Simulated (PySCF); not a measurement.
Stepwise substitution at one centre (B Br-I). Gas-phase values, no solvent. Strings in code marks are SMILES.

The S1–T1 gap (TDA) from two functionals at the same geometries (B3LYP-D3(BJ)/def2-TZVP), both in PySCF: PBE-D3(BJ)/def2-TZVP and B3LYP-D3(BJ)/def2-TZVP. B3LYP has the VWN-RPA correlation part, as in Gaussian. Excitations are Tamm–Dancoff values on a coarser integration grid. The basis has no diffuse functions, so Rydberg states are missing or too high. Spin–orbit coupling is left out; with bromine and above all iodine it can mix and shift singlets and triplets by as much as these gaps or more, so the values compare the functionals and don't predict measured splittings.

| species | PBE-D3(BJ)/def2-TZVP (eV) |
|---|---|
| 0 of 3 Br replaced by I (`BrB(Br)Br`) | 0.16 |
| 1 of 3 Br replaced by I | 0.15 |
| 2 of 3 Br replaced by I (`BrB(I)I`) | 0.15 |
| 3 of 3 Br replaced by I (`IB(I)I`) | 0.15 |

### Question
What does B3LYP-D3(BJ)/def2-TZVP give for each?

### Answer

- 0 of 3 Br replaced by I (`BrB(Br)Br`): 0.16
- 1 of 3 Br replaced by I: 0.14
- 2 of 3 Br replaced by I (`BrB(I)I`): 0.14
- 3 of 3 Br replaced by I (`IB(I)I`): 0.14
Over these four rows, PBE minus B3LYP-D3(BJ), taken before rounding: mean +0.01 eV, from +0.01 eV to +0.01 eV.
